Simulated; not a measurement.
(MeBe-mu-Cl)2 (C₂H₆Be₂Cl₂). Total charge 0; singlet. Geometry PBE-D4/def2-SVP, basis def2-TZVP.

```tsv
run	HOMO (eV)	LUMO (eV)
A	-7.05	-0.46
B	-7.10	-0.68
C	-11.35	1.48
D	-6.75	-0.90
E	-8.11	-0.20
```

Another isomer (singlet) lies 0.06 eV lower at PBE0-D4/def2-TZVP; other spin states weren't run for this one.

Question: The runs used B97M-V, HF, PBE, PBE0, r2SCAN. Estimate which is which.

Answer: A r2SCAN (0 % exact exchange); B B97M-V (0 % exact exchange); C HF (100 % exact exchange); D PBE (0 % exact exchange); E PBE0 (25 % exact exchange). Exact exchange lowers occupied and raises empty levels; among semilocal functionals meta-GGAs tend to open the gap a little, and such runs are hard to tell apart. The gap grows from 5.85 eV (PBE) to 12.83 eV (HF).

Timing: 5 timed runs behind this (inputs of 12 atoms) needed 1.9 to 10 s of wall time each (median 4.1 s), on 4 threads of Arm Neoverse V1. The hosts were shared, and the program was a development build.
